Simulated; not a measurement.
CH6O4Zr, SMILES `C[O][Zr]([OH])([OH])[OH]` from Hartree–Fock to CCSD(T)

```xyz
12

C     0.698   -1.247   -1.845
O     0.284   -0.507   -0.750
Zr   -0.291    0.519    0.768
O     0.159   -0.443    2.383
O     0.608    2.229    0.747
O    -2.203    0.777    0.665
H     1.234   -2.148   -1.525
H     1.370   -0.658   -2.480
H    -0.161   -1.557   -2.451
H     0.146   -1.020    3.138
H     1.228    2.940    0.871
H    -3.072    1.115    0.479
```

Total charge 0; spin multiplicity 1. Correlated methods include outer-core shells of Zr, which these sets cover unevenly. Zr takes the def2 core potential. The geometry is a stationary point of PBE0-D4/def2-TZVP. It is one conformer, not always the lowest. Frozen core, restricted reference.

```csv
basis,HF (Eh),MP2 corr.
def2-SVP,-387.33170,-1.14240
def2-TZVPP,-387.76401,-1.49122
def2-QZVPP,-387.78498,-1.63351
```

Question: Estimate the CCSD correlation energy and the (T) correction in each basis where they were run (hartree).

Answer: 
```csv
basis,CCSD corr.,(T)
def2-SVP,-1.16821,-0.03226
```

Wall times of runs on this molecule (12 atoms): PBE0-D4/def2-SVP single point, 1.6 s; MP2/def2-TZVPP single point, 5 s; MP2/def2-QZVPP single point, 31 s; PBE0-D4/def2-TZVP vibrational analysis, 3.7 min. They ran on 4 threads of Arm Neoverse V2. The hosts were shared with other jobs. The program was a development build.
